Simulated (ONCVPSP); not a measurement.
**Scattering properties, ONCV potential for Sm**

```json
{"Element": "Sm", "Generator": "ONCVPSP 4.0.1", "Type": "optimised norm-conserving Vanderbilt (ONCV)", "Functional": "PBE", "Relativity": "scalar-relativistic", "Frozen core": "[Kr] 4d10", "Valence charge": "16", "Reference configuration": "4f6 5s2 5p6 6s1 (charge +1)", "Partial waves": "5s+6s: rc 2.15 bohr, ncon 4, nbas 8, qcut 5 1/bohr, 2 projectors; 5p: rc 1.70 bohr, ncon 4, nbas 8, qcut 5.3 1/bohr, 2 projectors, debl 0.9 Ha; d scattering state at 0.11 Ha: rc 2.10 bohr, ncon 4, nbas 8, qcut 4.3 1/bohr, 2 projectors, debl 2.6 Ha; 4f: rc 1.45 bohr, ncon 4, nbas 8, qcut 11.4 1/bohr, 2 projectors, debl 2.4 Ha", "Local potential": "polynomial inside 1.00 bohr (lpopt 5, dvloc0 0 Ha)", "Core correction": "Teter function, fcfact 3.5, rcfact 1.3"}
```

In the p channel the program set the typed energies aside and used -1.080, 0.250 Ha. In the d channel the program set the typed energies aside and used 0.050, 2.650 Ha.

The phase is arctan(r·R′/R) of the radial function R(r), unwrapped; energies in Ha, scanned from -3 to 5 Ha. A pole is an energy at which the radial function vanishes at the test radius. The pseudo phase is shifted by a multiple of π to meet the all-electron one at the reference energy, and phase errors are pseudo minus all-electron; the curves can meet again beyond the range given. Levels narrower than the energy grid can be missing from the lists of poles.

For each channel, where are the poles, and over which energies does the pseudopotential scatter like the atom?

| channel | radius (bohr) | reference energy (Ha) | poles, all-electron | poles, pseudo | unbroken range about the reference energy with phases within 0.05 rad | phase error 1 Ha above the reference energy (rad) |
| --- | --- | --- | --- | --- | --- | --- |
| s | 2.18 | -0.31 | -1.49, 4.10 | -1.49, 3.92 | the whole range | -0.003 |
| p | 1.73 | -1.08 | 0.86 | 0.86, 2.03 | below 1.9 | -0.000 |
| d | 2.13 | 0.05 | 1.20 | 1.20 | the whole range | -0.000 |
| f | 1.47 | -0.31 | 0.21 | 0.21 | the whole range | +0.000 |

Note: ghosts flagged at negative energy: s at -174.7 eV; GHOST(+) flagged for p at 54.6 eV, d at 176.5 eV. A true bound ghost makes a file unfit for plane-wave use.

Phases in the d channel:

| E (Ha) | all-electron | pseudo |
| --- | --- | --- |
| -2.98 | 1.299 | 1.298 |
| -2.54 | 1.261 | 1.260 |
| -2.10 | 1.204 | 1.203 |
| -1.66 | 1.109 | 1.107 |
| -1.22 | 0.915 | 0.913 |
| -0.78 | 0.394 | 0.392 |
| -0.34 | -0.665 | -0.666 |
| 0.10 | -1.211 | -1.211 |
| 0.54 | -1.418 | -1.419 |
| 0.98 | -1.529 | -1.529 |
| 1.42 | -1.608 | -1.608 |
| 1.86 | -1.680 | -1.680 |
| 2.30 | -1.766 | -1.766 |
| 2.74 | -1.903 | -1.903 |
| 3.18 | -2.224 | -2.226 |
| 3.62 | -3.249 | -3.278 |
| 4.06 | -4.134 | -4.159 |
| 4.50 | -4.401 | -4.421 |
| 4.94 | -4.514 | -4.536 |

The ONCVPSP run behind this took 6.3 s of wall time on one thread (processor not recorded).
